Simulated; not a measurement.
Program: an electronic-structure code.

input.yaml

```yaml
crystal:
  periodic: [false, false, false]
  atoms:
    - { symbol: Ge, position_ang: [0.065846, 0.043251, 0.037073] }
    - { symbol: C, position_ang: [-0.003916, 0.009211, 1.966578] }
    - { symbol: H, position_ang: [-1.039563, -0.083061, 2.293241] }
    - { symbol: H, position_ang: [0.563911, -0.841638, 2.345107] }
    - { symbol: H, position_ang: [0.415346, 0.927633, 2.378139] }
    - { symbol: H, position_ang: [1.43508, 0.122402, -0.617935] }
    - { symbol: Cl, position_ang: [-1.139063, 1.662059, -0.719528] }
    - { symbol: F, position_ang: [-0.67294, -1.399258, -0.546075] }
basis:
  gaussian: { orbitals: def2-SVP }
hamiltonian:
  xc: hf
md:
  timestep: 50.0
  n_steps: 25
  ensemble: nvt_nose_hoover
  temperature: 300.0
  initial_velocities: maxwell_boltzmann
  seed: 717382
```

Launched with:

```bash
$ dft run input.yaml --threads 1 --pin off --max-ram 2048MiB --backend cpu --events-out ev --progress --plain --runs-dir out
```

**Question.** What happens when this is run, and what is wrong with the input?

**Answer.** The time step is many times too long. The program accepted the input, but its numbers aren't properties of this system. The calculation hadn't finished when its time ran out.

```
md step     0: t =     0.00 fs  T =   300.0 K  F+E_penalty+E_count = -72765.34679106 eV  E_kin = 0.232668 eV  conserved = -72765.11412306 eV  (34 SCF iters)
md step     1: t =    50.00 fs  T =     0.0 K  F+E_penalty+E_count = -72704.90249139 eV  E_kin = 0.000001 eV  conserved = 306498.02987166 eV  (46 SCF iters)
md step     2: t =   100.00 fs  T =     0.0 K  F+E_penalty+E_count = -72700.81587899 eV  E_kin = 0.000000 eV  conserved = 688268.69059063 eV  (438 SCF iters)
Error: SIGTERM received: run cancelled behind 244 evaluations of the mean field
```

Cost: the run behind this (8 atoms in its input) was stopped at its time limit after 90 s of wall time on one thread of Arm Neoverse V2, with a peak memory of 0.24 GiB. The host was shared with other jobs. The program was a development build.
